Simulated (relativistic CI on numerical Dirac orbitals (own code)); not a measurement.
Cf61+: q coefficients and field-shift factors

Method of calculation: Dirac-Coulomb-Breit CI, separate exchange-only KLI orbitals for each configuration, derivatives by finite differences, unscaled Slater integrals, QED left out (own radial code, finite nucleus).

Configuration list (outside the closed core [Ar] 3d10): 4s²4p⁶4d, 4s²4p⁶4f, 4s²4p⁵4d², 4s²4p⁵4d4f, 4s4p⁶4d², 4s4p⁶4d4f. Double excitations out of closed p, d and f shells are left out; levels of such configurations are missing from the list, as are those of other unlisted configurations, and high levels can miss mixing partners.

With x = (α/α₀)² − 1 an excitation energy changes as ω = ω₀ + qx; K = 2q/ω₀ is the relative enhancement. Terms are leading LS components, so labels can repeat. The field-shift factor is F = δν/δ⟨r²⟩ for the transition from the lowest level.

Lowest level 4s²4p⁶4d ²D3/2.

```
            Level  ω₀ (cm⁻¹)   q (cm⁻¹)      K  F (GHz/fm²)
   4s²4p⁶4d ²D5/2     675233     702700   2.08         75.1
 4s²4p⁵4d² ⁴D°3/2    1970277     156300  0.159         95.1
 4s²4p⁵4d² ⁴D°1/2    1993876     177700  0.178          100
 4s²4p⁵4d² ⁴F°5/2    2016361     162100  0.161         94.5
 4s²4p⁵4d² ²G°7/2    2028759     153900  0.152         89.4
 4s²4p⁵4d² ²P°3/2    2137522     169300  0.158         97.7
 4s²4p⁵4d² ⁴D°5/2    2607796     854300  0.655          167
 4s²4p⁵4d² ⁴G°9/2    2643493     854100  0.646          161
 4s²4p⁵4d² ⁴F°7/2    2655883     859900  0.648          166
 4s²4p⁵4d² ⁴D°3/2    2682445     863800  0.644          171
 4s²4p⁵4d² ⁴P°5/2    2686941     860700  0.641          169
4s²4p⁵4d² ²H°11/2    2699011     854500  0.633          161
 4s²4p⁵4d² ²G°7/2    2706779     854200  0.631          169
 4s²4p⁵4d² ²S°1/2    2734745     858200  0.628          171
 4s²4p⁵4d² ²F°7/2    2766113     859300  0.621          174
 4s²4p⁵4d² ⁴D°5/2    2770231     856700  0.619          172
 4s²4p⁵4d² ⁴S°3/2    2788390     862500  0.619          175
 4s²4p⁵4d² ²G°9/2    2797217     856900  0.613          173
 4s²4p⁵4d² ²F°5/2    2841376     807800  0.569          188
 4s²4p⁵4d² ²D°3/2    2950644     897600  0.608          140
 4s²4p⁵4d² ²P°1/2    3020346     867600  0.575          155
  4s²4p⁶4f ²F°7/2    3219316  1.087e+06  0.675          238
  4s²4p⁶4f ²F°5/2    3234486     797200  0.493          198
```

At this charge energies of transitions that change n are usually good to better than 1 %, and those within a shell (Δn = 0) to a few per cent.
